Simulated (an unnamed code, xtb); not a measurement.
Relaxing a trial structure of C2H7ISi

The starting geometry of this gas-phase singlet has its atoms placed at random.

```yaml
atoms:
  - { symbol: C, position_ang: [0.6889, 1.9158, 1.5114] }
  - { symbol: C, position_ang: [1.4144, 0.3733, 0.2361] }
  - { symbol: I, position_ang: [-1.1712, -1.1467, 0.3129] }
  - { symbol: Si, position_ang: [0.4192, 0.4242, -1.5425] }
  - { symbol: H, position_ang: [1.1292, -1.2681, 1.1469] }
  - { symbol: H, position_ang: [-0.8043, 0.8144, -1.9090] }
  - { symbol: H, position_ang: [-0.0878, -0.8877, -1.7175] }
  - { symbol: H, position_ang: [-1.5552, 0.6663, 1.3879] }
  - { symbol: H, position_ang: [2.0810, 0.6035, 0.9408] }
  - { symbol: H, position_ang: [0.1845, 1.7091, -1.5883] }
  - { symbol: H, position_ang: [1.6170, 0.4673, -0.9529] }
```

Task: Guess where an optimisation with r2SCAN-D4/def2-SVP ends from this start.

Result: It ends as `C[C@@H]([SiH3])I`. Distances that change by over a tenth: C2–H9 (1.00 → 1.10 Å), I3–Si4 (2.91 → 3.30 Å), I3–H8 (2.14 → 2.67 Å), Si4–H6 (1.34 → 1.49 Å), Si4–H10 (1.31 → 1.50 Å). Contacts that open: C2–Si4 (2.04 → 2.89 Å), Si4–H11 (1.34 → 3.09 Å). Contacts that close: C1–C2 (2.13 → 1.52 Å), C1–I3 (3.78 → 2.21 Å), C1–Si4 (3.41 → 1.90 Å), C1–H8 (2.57 → 1.10 Å), C2–H5 (1.90 → 1.10 Å).

The energy falls by 21.79 eV over 23 steps:

```csv
step,E − E(last) (eV)
1,21.792
3,14.171
6,9.091
8,6.895
11,3.168
13,1.490
16,0.151
18,0.069
21,0.000
23,0.000
```

Final geometry (Å):

```xyz
11

C    -0.0115    0.3225    0.3260
C     1.4250    0.0245    0.7195
I    -1.2919   -1.4417    0.6701
Si   -0.2550    0.8412   -1.4824
H     1.5094   -0.2870    1.7721
H    -1.6873    1.1541   -1.7464
H     0.2144   -0.2532   -2.3802
H    -0.4585    1.0731    0.9974
H     2.0316    0.9386    0.5883
H     0.5731    2.0651   -1.7311
H     1.8664   -0.7659    0.0926
```

From the same start GFN2-xTB ends elsewhere, in pieces: C2H3I + H4Si.

From so rough a start the end depends on the optimiser's path, so another program may land elsewhere. The end wasn't checked by frequencies. Atoms past krypton carry core potentials, without spin–orbit terms. Run with the unnamed code, 70 s on 2 threads of Arm Neoverse V1, on a shared host.
